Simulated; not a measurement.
Reactions of `CN(C)B(O)F`.

Program: an electronic-structure code. Geometries: PBE0-D4/def2-TZVP. ΔE: electronic, gas phase. CBS: MP2 limit from def2 TZ/QZ plus the TZ coupled-cluster correction, frozen cores. This one scheme is used for every species. Functionals use def2-TZVPP. Elements past krypton have def2 core potentials. For In outer-core shells are correlated without core-valence functions, which leaves a few kJ/mol of doubt a bond. Each species was taken in one conformer, which may not be the lowest.

```
                                                    reaction  CCSD(T)/CBS(def2) (kJ/mol)
       `CN(C)B(O)F` + `OB[SiH3]` → `OBB(O)F` + `CN(C)[SiH3]`                          60
                               `CN(C)B(O)F` → `OBF` + `C=NC`                         208
                         `CN(C)B(O)F` + H₂ → `CN(C)BF` + H₂O                           ?
           `CN(C)B(O)F` + `[SiH3]S` → `OB(F)S[SiH3]` + `CNC`                           ?
                                     `CN(C)B(O)F` → `NBOCCF`                         191
                    `CN(C)B(O)F` + CH₃SH → `CSB(O)F` + `CNC`                          40
           `CN(C)B(O)F` + `[SiH3]S` → `OB(F)[SiH2]S` + `CNC`                         122
                     `CN(C)B(O)F` + H₂S → `CN(C)B(F)S` + H₂O                          46
           `CN(C)B(O)F` + `O[SiH3]` → `OB(F)O[SiH3]` + `CNC`                         -27
`CN(C)B(O)F` + `O=[CH][InH2]` → `O[B](F)[InH2]` + `CN(C)C=O`                           ?
```

Q: Fill in the missing values. (Estimate.)

A: The calculation gave: `CN(C)B(O)F` + H₂ → `CN(C)BF` + H₂O: +78.7 kJ/mol; `CN(C)B(O)F` + `[SiH3]S` → `OB(F)S[SiH3]` + `CNC`: +41.8 kJ/mol; `CN(C)B(O)F` + `O=[CH][InH2]` → `O[B](F)[InH2]` + `CN(C)C=O`: +24.4 kJ/mol.

Largest T1 diagnostic: 0.017, for `O=[CH][InH2]`.

Wall-clock times of runs on species here (2 to 13 atoms): PBE0-D4/def2-TZVPP single point (23 runs), 0.05 to 15 s each on 2 to 4 threads, plus one NVIDIA H100 GPU for 2 of the runs; PBE0-D4/def2-TZVP vibrational analysis (19 runs), 0.15 s to 4.2 min each on 2 to 4 threads, plus one NVIDIA H100 GPU for one of the runs. They ran on various AMD EPYC, Arm Neoverse and Intel Xeon processors (where recorded). Some hosts and some GPUs were shared, so the times are rough. The program was a development build.
